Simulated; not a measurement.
The numbers below are computed, except where a source is named.
All-electron atom: Th45+ in [Kr] 4d9 (the NIST ground configuration).

Level of theory: scalar-relativistic Kohn-Sham, exchange-only LDA, spin-polarised, spherical densities, point nucleus; open shells are filled with parallel spins first (spin-orbit coupling, left out, can overturn this in heavy ions) (a radial shooting solver on a logarithmic mesh with Libxc functionals).

Energy parts (hartree):
total: -25116.7867
kinetic: 29522.1274
electron-nucleus: -59907.5637
Hartree: 5617.7671
exchange: -349.1175

Orbitals (lengths in bohr, moments of r in powers of bohr):
orbital,occ.,eigenvalue (hartree),<r^2>
1s up,1,-4117.075,0.0002782
1s down,1,-4117.072,0.0002782
2s up,1,-824.9783,0.004171
2s down,1,-824.9287,0.004171
2p up,3,-702.6106,0.003691
2p down,3,-702.5671,0.003691
3s up,1,-262.2306,0.02637
3s down,1,-262.1971,0.02636
3p up,3,-227.9376,0.02790
3p down,3,-227.9018,0.02790
3d up,5,-197.7067,0.02307
3d down,5,-197.6610,0.02306
4s up,1,-114.0329,0.1089
4s down,1,-113.9269,0.1089
4p up,3,-101.7755,0.1211
4p down,3,-101.6717,0.1211
4d up,5,-89.90410,0.1224
4d down,4,-89.79965,0.1225

The highest occupied level is 4d down at -2443.6 eV. For comparison, the ionisation energy in NIST's Atomic Spectra Database is 2455 eV (theoretical). In exact Kohn-Sham theory the highest level is minus the ionisation energy, but local and semilocal functionals leave it too shallow, through self-interaction and a potential that decays too fast; potentials with the right tail come closer. Spin moment in Bohr magnetons: 1.

The run behind this needed 0.2 s of wall time on one thread (processor not recorded).
